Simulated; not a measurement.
The mendelevium ion Md4+, 97 electrons, occupied as [Rn] 5f10.5 7p0.5 (fractional occupations, a model configuration). Calculated with a radial shooting solver on a logarithmic mesh with Libxc functionals: Dirac Kohn-Sham, PBE, spin-unpolarised, spherical densities, finite nucleus; open shells are shared between the two j in proportion to 2j + 1; Fermi nuclear charge, rms radius 5.89 fm (estimated from 0.836 A^(1/3) + 0.57 fm).

Unscreened Slater integrals over Kohn-Sham orbitals (eV). Large and small components are both included.

F0(7p3/2,7p3/2): 7.2362
F2(7p3/2,7p3/2): 4.0216
F0(7p3/2,7p1/2): 7.6318
G2(7p3/2,7p1/2): 3.9017
F0(7p3/2,5f7/2): 9.3179
F2(7p3/2,5f7/2): 1.8404
G2(7p3/2,5f7/2): 0.49578
G4(7p3/2,5f7/2): 0.45307
F0(7p3/2,5f5/2): 9.3370
F2(7p3/2,5f5/2): 1.7986
G2(7p3/2,5f5/2): 0.48173
G4(7p3/2,5f5/2): 0.44006
F0(7p1/2,7p1/2): 8.1535
F0(7p1/2,5f7/2): 10.357
G4(7p1/2,5f7/2): 0.55730
F0(7p1/2,5f5/2): 10.381
G2(7p1/2,5f5/2): 0.59112
F0(5f7/2,5f7/2): 24.716
F2(5f7/2,5f7/2): 12.396
F4(5f7/2,5f7/2): 8.1450
F6(5f7/2,5f7/2): 6.0006
F0(5f7/2,5f5/2): 25.016
F2(5f7/2,5f5/2): 12.547
F4(5f7/2,5f5/2): 8.2472
G2(5f7/2,5f5/2): 12.524
G4(5f7/2,5f5/2): 8.2348
G6(5f7/2,5f5/2): 6.0688
F0(5f5/2,5f5/2): 25.328
F2(5f5/2,5f5/2): 12.713
F4(5f5/2,5f5/2): 8.3626

Run time: the calculation behind this took 0.2 s of wall time on one thread (processor not recorded).
